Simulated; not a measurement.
The numbers below are computed, except where a source is named.
Ionisation ladder of aluminium, from Al I to Al XIII. Each ion is in the ground configuration listed by NIST, and IE = E(next ion) - E(this ion), with E = 0 for the bare nucleus. Code: a radial shooting solver on a logarithmic mesh with Libxc functionals. Model: Dirac Kohn-Sham, relativistic LDA (MacDonald-Vosko exchange, VWN5 correlation), spin-unpolarised, spherical densities, finite nucleus; open shells fill j = l - 1/2 first; Fermi nuclear charge, rms radius 3.061 fm.

species,configuration,E (hartree),"IE, Delta-SCF (eV)",-e(HOMO) (eV),HOMO,<r> HOMO (bohr),"IE, NIST (eV)",kind,error (eV)
Al I,[Ne] 3s2 3p1,-241.66960,5.853,2.790,3p1/2,3.43,5.986,exp.,-0.133
Al II,[Ne] 3s2,-241.45451,19.364,14.911,3s1/2,2.37,18.829,exp.,+0.536
Al III,[Ne] 3s1,-240.74290,28.419,23.920,3s1/2,2.20,28.448,exp.,-0.029
Al IV,[Ne],-239.69852,121.02,104.05,2p3/2,0.598,119.99,exp.,+1.0
Al V,[He] 2s2 2p5,-235.25115,156.98,138.50,2p3/2,0.567,153.83,semi-emp.,+3.2
Al VI,[He] 2s2 2p4,-229.48209,195.87,175.95,2p3/2,0.539,190.49,semi-emp.,+5.4
Al VII,[He] 2s2 2p3,-222.28392,237.52,216.25,2p3/2,0.515,241.8,semi-emp.,-4.2
Al VIII,[He] 2s2 2p2,-213.55538,282.42,259.86,2p1/2,0.492,284.6,semi-emp.,-2.2
Al IX,[He] 2s2 2p1,-203.17668,328.98,305.36,2p1/2,0.473,330.21,semi-emp.,-1.2
Al X,[He] 2s2,-191.08684,398.06,377.17,2s1/2,0.523,398.7,semi-emp.,-0.6
Al XI,[He] 2s1,-176.45848,438.09,418.81,2s1/2,0.511,442.01,theory,-3.9
Al XII,[He],-160.35891,2092.0,1997.0,1s1/2,0.119,2086.0,theory,+6.1
Al XIII,1s1,-83.47810,2271.6,2186.3,1s1/2,0.116,2304.1,theory,-32.6

Reference values: NIST Atomic Spectra Database (exp. = measured, semi-emp. = semi-empirical, theory = theoretical value adopted there). The ionisation energy per charge of the ion left behind rises most, in proportion, at Al XII ([He]), from 39.826 to 174.34 eV. Against the entries that are not theoretical the mean signed error is +0.3 % and the largest +2.8 %. Spin polarisation and multiplet splitting are left out, so open shells lie too high by an amount that depends on their filling.

Beside tabulated values, note that spin-unpolarised runs miss the spin-polarisation part of the exchange energy of open shells.

Timing: 13 timed runs behind this needed 0.01 to 0.06 s of wall time each (median 0.03 s), on one thread (processor not recorded).
